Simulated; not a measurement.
**Nudged elastic band run: ClGaH5NO**

The input (input.yaml):

```yaml
crystal:
  periodic: [false, false, false]
  atoms:
    - { symbol: Ga, position_ang: [0.1315, 0.704624, -0.160746] }
    - { symbol: O, position_ang: [-0.074886, -0.196829, 1.770748] }
    - { symbol: H, position_ang: [-0.981879, -0.438372, 1.446085] }
    - { symbol: H, position_ang: [1.462276, 0.189581, -0.775296] }
    - { symbol: "N", position_ang: [-1.58263, -0.038817, -0.410728] }
    - { symbol: H, position_ang: [-2.332406, 0.640686, -0.540638] }
    - { symbol: H, position_ang: [-1.690008, -0.758829, -1.124044] }
    - { symbol: Cl, position_ang: [-0.041001, 2.793842, 0.513317] }
    - { symbol: H, position_ang: [-0.199265, 0.497415, 2.438202] }
basis:
  gaussian: { orbitals: def2-SVP }
hamiltonian:
  xc: b3lyp
  dispersion: d4
neb:
  order_check: false
  images: 7
  f_tol: 0.03
  max_iterations: 54
  final_atoms:
    - { symbol: Ga, position_ang: [0.12959143, 0.70310227, -0.16199829] }
    - { symbol: O, position_ang: [-0.07427949, -0.19556115, 1.77051344] }
    - { symbol: H, position_ang: [-0.98134394, -0.44171498, 1.45267262] }
    - { symbol: H, position_ang: [1.4627014, 0.19042754, -0.7734165] }
    - { symbol: "N", position_ang: [-1.58508889, -0.04091099, -0.41270485] }
    - { symbol: H, position_ang: [-1.69126281, -0.75393499, -1.13331527] }
    - { symbol: H, position_ang: [-2.3328187, 0.64091493, -0.53952799] }
    - { symbol: Cl, position_ang: [-0.04316322, 2.79037053, 0.51743701] }
    - { symbol: H, position_ang: [-0.19263477, 0.50060784, 2.43723983] }
  initial_path:
    images:
      - { positions_ang: [[0.1315, 0.704624, -0.160746], [-0.074886, -0.196829, 1.770748], [-0.981879, -0.438372, 1.446085], [1.462276, 0.189581, -0.775296], [-1.58263, -0.038817, -0.410728], [-2.332406, 0.640686, -0.540638], [-1.690008, -0.758829, -1.124044], [-0.041001, 2.793842, 0.513317], [-0.199265, 0.497415, 2.438202]] }
      - { positions_ang: [[0.10187668, 0.54346399, -0.12942059], [-0.04299599, -0.1717255, 1.85267706], [-0.9448573, -0.44172278, 1.69130373], [1.43566063, 0.1904017, -0.79094891], [-1.60535382, -0.0196918, -0.55141661], [-2.32309134, 0.27560828, -0.63694843], [-1.76203454, -0.3484346, -1.22710253], [-0.02808167, 2.6967082, 0.61990754], [-0.13942163, 0.66869351, 2.32884875]] }
      - { positions_ang: [[0.07225336, 0.38230398, -0.09809518], [-0.01110599, -0.146622, 1.93460611], [-0.90783561, -0.44507356, 1.93652246], [1.40904526, 0.19122239, -0.80660183], [-1.62807764, -0.00056661, -0.69210523], [-2.31377668, -0.08946943, -0.73325886], [-1.83406109, 0.0619598, -1.33016106], [-0.01516234, 2.5995744, 0.72649808], [-0.07957827, 0.83997202, 2.21949549]] }
      - { positions_ang: [[0.04263004, 0.22114397, -0.06676977], [0.02078402, -0.1215185, 2.01653517], [-0.87081391, -0.44842433, 2.18174119], [1.38242989, 0.19204309, -0.82225474], [-1.65080147, 0.01855859, -0.83279384], [-2.30446202, -0.45454715, -0.82956928], [-1.90608763, 0.4723542, -1.43321959], [-0.00224302, 2.5024406, 0.83308863], [-0.0197349, 1.01125054, 2.11014224]] }
      - { positions_ang: [[0.01300672, 0.05998396, -0.03544436], [0.05267403, -0.096415, 2.09846423], [-0.83379221, -0.45177511, 2.42695992], [1.35581451, 0.19286379, -0.83790765], [-1.67352529, 0.03768378, -0.97348245], [-2.29514736, -0.81962486, -0.92587971], [-1.97811418, 0.88274861, -1.53627813], [0.01067631, 2.40530679, 0.93967917], [0.04010847, 1.18252905, 2.00078898]] }
      - { positions_ang: [[0.0421529, 0.22076353, -0.06708284], [0.02093565, -0.12120154, 2.01647653], [-0.87068014, -0.44926008, 2.1833881], [1.38253624, 0.19225473, -0.82178486], [-1.65141619, 0.01803509, -0.83328805], [-2.14417622, -0.8032024, -0.9777386], [-2.06679031, 0.82229019, -1.28709059], [-0.00278357, 2.50157273, 0.83411863], [-0.01807734, 1.01204875, 2.1099017]] }
      - { positions_ang: [[0.07129908, 0.38154311, -0.09872133], [-0.01080273, -0.14598807, 1.93448883], [-0.90756808, -0.44674505, 1.93981627], [1.40925796, 0.19164567, -0.80566208], [-1.62930709, -0.0016136, -0.69309365], [-1.99320509, -0.78677993, -1.02959749], [-2.15546644, 0.76183177, -1.03790306], [-0.01624346, 2.59783866, 0.72855809], [-0.07626315, 0.84156845, 2.21901441]] }
      - { positions_ang: [[0.10044525, 0.54232269, -0.13035981], [-0.04254111, -0.17077461, 1.85250114], [-0.94445601, -0.44423001, 1.69624445], [1.43597968, 0.1910366, -0.78953929], [-1.60719799, -0.0212623, -0.55289925], [-1.84223395, -0.77035746, -1.08145638], [-2.24414257, 0.70137335, -0.78871552], [-0.02970334, 2.69410459, 0.62299755], [-0.13444896, 0.67108815, 2.32812712]] }
      - { positions_ang: [[0.12959143, 0.70310227, -0.16199829], [-0.07427949, -0.19556115, 1.77051344], [-0.98134394, -0.44171498, 1.45267262], [1.4627014, 0.19042754, -0.7734165], [-1.58508889, -0.04091099, -0.41270485], [-1.69126281, -0.75393499, -1.13331527], [-2.3328187, 0.64091493, -0.53952799], [-0.04316322, 2.79037053, 0.51743701], [-0.19263477, 0.50060784, 2.43723983]] }
```

Run as:

```bash
$ dft run input.yaml --threads 2 --pin off --max-ram 3072MiB --backend cpu --events-out ev --progress --plain --runs-dir out
```

Output, in part (warnings, iteration lines, the closing report on the highest movable image, with atoms numbered from 0):

```
NEB end point (image 0): max|allowed force component| = 2.475e-2 eV/Å (the criterion of neb.relax_end_points is 1.000e-2)
NEB end point (image 8): max|allowed force component| = 1.809e-2 eV/Å (the criterion of neb.relax_end_points is 1.000e-2)
NEB iter   1: max|band force component| = 5.728e1 eV/Å  barrier→ = 13.9528 eV  barrier← = 13.9527 eV  Δτ_max = 0.1990 Å  (249 SCF iters)
NEB iter   2: max|band force component| = 2.347e1 eV/Å  barrier→ = 4.6601 eV  barrier← = 4.6600 eV  Δτ_max = 0.2000 Å  (211 SCF iters)
NEB iter   3: max|band force component| = 1.054e1 eV/Å  barrier→ = 2.3097 eV  barrier← = 2.3097 eV  Δτ_max = 0.1988 Å  (201 SCF iters)
NEB iter   4: max|band force component| = 3.489e0 eV/Å  barrier→ = 0.8976 eV  barrier← = 0.8976 eV  Δτ_max = 0.1959 Å  (199 SCF iters)
NEB iter   5: max|band force component| = 1.030e0 eV/Å  barrier→ = 0.4303 eV  barrier← = 0.4303 eV  Δτ_max = 0.1817 Å  (199 SCF iters)
NEB iter   6: max|band force component| = 1.630e0 eV/Å  barrier→ = 0.3884 eV  barrier← = 0.3883 eV  Δτ_max = 0.0942 Å  (195 SCF iters)
NEB iter   7: max|band force component| = 8.097e-1 eV/Å  barrier→ = 0.3760 eV  barrier← = 0.3760 eV  Δτ_max = 0.0925 Å  (196 SCF iters)
NEB iter   8: max|band force component| = 6.672e-1 eV/Å  barrier→ = 0.3583 eV  barrier← = 0.3583 eV  Δτ_max = 0.0549 Å  (195 SCF iters)
NEB iter   9: max|band force component| = 2.254e-1 eV/Å  barrier→ = 0.3561 eV  barrier← = 0.3560 eV  CI = image 4  Δτ_max = 0.0420 Å  (188 SCF iters)
NEB iter  10: max|band force component| = 1.234e-1 eV/Å  barrier→ = 0.3538 eV  barrier← = 0.3537 eV  CI = image 4  Δτ_max = 0.0530 Å  (182 SCF iters)
NEB iter  11: max|band force component| = 1.129e-1 eV/Å  barrier→ = 0.3563 eV  barrier← = 0.3563 eV  CI = image 4  Δτ_max = 0.0934 Å  (184 SCF iters)
NEB iter  12: max|band force component| = 1.067e-1 eV/Å  barrier→ = 0.3543 eV  barrier← = 0.3543 eV  CI = image 4  Δτ_max = 0.0648 Å  (194 SCF iters)
NEB iter  13: max|band force component| = 2.682e-2 eV/Å  barrier→ = 0.3539 eV  barrier← = 0.3538 eV  CI = image 4  Δτ_max = 0.0044 Å  (188 SCF iters)
NEB iter  14: max|band force component| = 2.643e-2 eV/Å  barrier→ = 0.3538 eV  barrier← = 0.3537 eV  CI = image 4  Δτ_max = 0.0000 Å  (223 SCF iters)
Total energy: -68510.12036608 eV, -2517.7004856260 hartree
Atom 0 at     0.009157     0.668557    -0.174347 Å, force    -0.004777    -0.002590     0.004386 eV/Å
Atom 1 at    -0.115054    -0.176225     1.796779 Å, force    -0.000746     0.001535    -0.001476 eV/Å
Atom 2 at    -0.992151    -0.514525     2.035259 Å, force     0.000850    -0.001279    -0.000662 eV/Å
Atom 3 at     1.372622     0.196567    -0.769976 Å, force     0.000095     0.001049    -0.000048 eV/Å
Atom 4 at    -1.703388     0.263905    -0.771867 Å, force     0.000522    -0.011926     0.000037 eV/Å
Atom 5 at    -2.191528    -0.511293    -0.326833 Å, force     0.000333     0.005599    -0.002257 eV/Å
Atom 6 at    -1.803178     0.144638    -1.778474 Å, force     0.001095     0.004124     0.002621 eV/Å
Atom 7 at     0.139542     2.643486     0.878299 Å, force     0.002646     0.003632    -0.000304 eV/Å
Atom 8 at    -0.024321     0.678190     2.268061 Å, force    -0.000019    -0.000144    -0.002296 eV/Å
Dipole moment:    -0.340575    -0.737900     0.320285 e Å
```

The run converged. The band force fell under the threshold earlier too, but the program's further tests of the path sent the band on. A vibrational analysis at the climbing image gives one clearly imaginary mode, 294i cm⁻¹: a first-order saddle point.

Final band:

```json
{"image": "0", "path coordinate (Å)": "0.00", "energy (eV)": "0.00"}
{"image": "1", "path coordinate (Å)": "0.57", "energy (eV)": "0.04"}
{"image": "2", "path coordinate (Å)": "1.15", "energy (eV)": "0.12"}
{"image": "3", "path coordinate (Å)": "1.72", "energy (eV)": "0.27"}
{"image": "4", "path coordinate (Å)": "2.29", "energy (eV)": "0.35"}
{"image": "5", "path coordinate (Å)": "2.83", "energy (eV)": "0.30"}
{"image": "6", "path coordinate (Å)": "3.38", "energy (eV)": "0.17"}
{"image": "7", "path coordinate (Å)": "3.93", "energy (eV)": "0.05"}
{"image": "8", "path coordinate (Å)": "4.48", "energy (eV)": "0.00"}
```

Run time: 3.9 min on 2 threads of AMD EPYC 7R43 64-Core Processor (Zen 3), with other jobs on the host, peak memory 0.25 GiB.
